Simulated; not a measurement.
Reactions of C$_{9}$H$_{20}$ (`CCCCCCCCC`).

Calculated with an electronic-structure code (gas phase, PBE0-D4/def2-TZVP geometries, no zero-point term in ΔE). CCSD(T)/CBS adds triple-zeta CCSD(T) − MP2 to the extrapolated MP2 energy (def2 sets, frozen cores). This one scheme is used for every species. For Br, Ga, Ge, Se outer-core shells are correlated without core-valence functions, which leaves a few kJ/mol of doubt a bond. Scalar relativity is left out up to krypton. One conformer a species, not always the lowest.

Q: Order these by ΔE at CCSD(T)/CBS, lowest first. (An estimate is asked.)
A. `CCCCCCCCC` + HBr → `CCCCCCCBr` + `CC`
B. `CCCCCCCCC` + `C=CCC` → `C=CCCCCCCCCCC` + CH₄
C. `CCCCCCCCC` + `[GeH2]` → `C[CH2][GeH]` + `CCCCCCC`
D. `CCCCCCCCC` + H₂ → `CCCCCCCC` + CH₄
E. `CCCCCCCCC` + CH₃NH₂ → `CCCCNC` + `CCCCC`
F. `CCCCCCCCC` + `[OH][GaH][SeH]` → `C[O][GaH][SeH]` + `CCCCCCCC`
G. `CCCCCCCCC` + H₂O → `CCCCCCCCO` + CH₄

A: D (-77.2 kJ/mol), C (-36.8 kJ/mol), B (-14.2 kJ/mol), A (-5.1 kJ/mol), E (+12.0 kJ/mol), G (+40.1 kJ/mol), F (+51.1 kJ/mol).

Largest T1 diagnostic: 0.013, for `C[O][GaH][SeH]`.

Wall times of runs on species here: PBE0-D4/def2-TZVP vibrational analysis (11 runs), 0.15 s to 2.5 min each. They ran on 2 to 4 threads of various AMD EPYC and Arm Neoverse processors (where recorded). Some shared hosts; development build.
